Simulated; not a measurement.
Reactions of CH$_{5}$AlN$_{2}$, SMILES `N=[CH][AlH][NH2]`.

Program: an electronic-structure code. Geometries: PBE0-D4/def2-TZVP. ΔE: electronic, gas phase. CBS: MP2 limit from def2 TZ/QZ plus the TZ coupled-cluster correction, frozen cores. This one scheme is used for every species. DFT in def2-TZVPP. One conformer a species, not always the lowest.

| reaction | B2PLYP (kcal/mol) | PBE0-D4 (kcal/mol) |
| --- | --- | --- |
| `N=[CH][AlH][NH2]` + `CCC` → `C[CH](C)[AlH][NH2]` + `C=N` | 4.6 | 3.3 |
| `N=[CH][AlH][NH2]` + H₂ → `[NH2][AlH2]` + `C=N` | -7.7 | -7.2 |
| `N=[CH][AlH][NH2]` + `NBO` → `N=COBN` + `[NH2][AlH2]` | 0.5 | -0.9 |
| `N=[CH][AlH][NH2]` + `C[SiH2]Cl` → `[NH2][AlH][CH2][SiH2]Cl` + `C=N` | -5.2 | -6.8 |
| `N=[CH][AlH][NH2]` + `CNC` → `C[N](C)[AlH][NH2]` + `C=N` | -22.0 | -21.4 |

Give the CCSD(T)/CBS values in the same order. (An estimate is asked.)

The calculation gave: 3.7, -6.5, 1.9, -6.5, -22.2 kcal/mol.

Largest T1 diagnostic: 0.014, for `N=COBN`.

Wall-clock times of runs on species here: PBE0-D4/def2-TZVP vibrational analysis (11 runs), 0.15 s to 3.3 min each. They ran on 2 to 4 threads of various AMD EPYC, Arm Neoverse and Intel Xeon processors (where recorded), plus one NVIDIA H100 GPU for one of the runs. Some shared hosts and GPUs; development build.
